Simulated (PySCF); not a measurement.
Precursor series Hf Cl-OCH3. Isolated molecules, 0 K electronic values unless said otherwise. One relaxed conformer stands for each flexible species; it need not be the lowest.

The charge on the central atom (Mulliken) from two functionals at the same geometries (BP86-D3(BJ)/def2-SVP), both in PySCF: PBE-D3(BJ)/def2-TZVP and TPSSh-D3(BJ)/def2-TZVP. 

```tsv
species	TPSSh-D3(BJ)/def2-TZVP (e)
0 of 4 Cl replaced by OCH3 ([Hf(Cl)4])	1.27
1 of 4 Cl replaced by OCH3 ([Hf(Cl)3(OCH3)])	1.35
3 of 4 Cl replaced by OCH3 ([Hf(Cl)(OCH3)3])	1.46
```

Problem. What does PBE-D3(BJ)/def2-TZVP give for each?

Solution. 
- 0 of 4 Cl replaced by OCH3 ([Hf(Cl)4]): 1.09
- 1 of 4 Cl replaced by OCH3 ([Hf(Cl)3(OCH3)]): 1.16
- 3 of 4 Cl replaced by OCH3 ([Hf(Cl)(OCH3)3]): 1.23
Over these rows, drawn at random from the members with no instability flagged (it was tested for open shells, ions and some series alone), PBE minus TPSSh-D3(BJ): mean -0.20 e, from -0.22 e to -0.18 e.
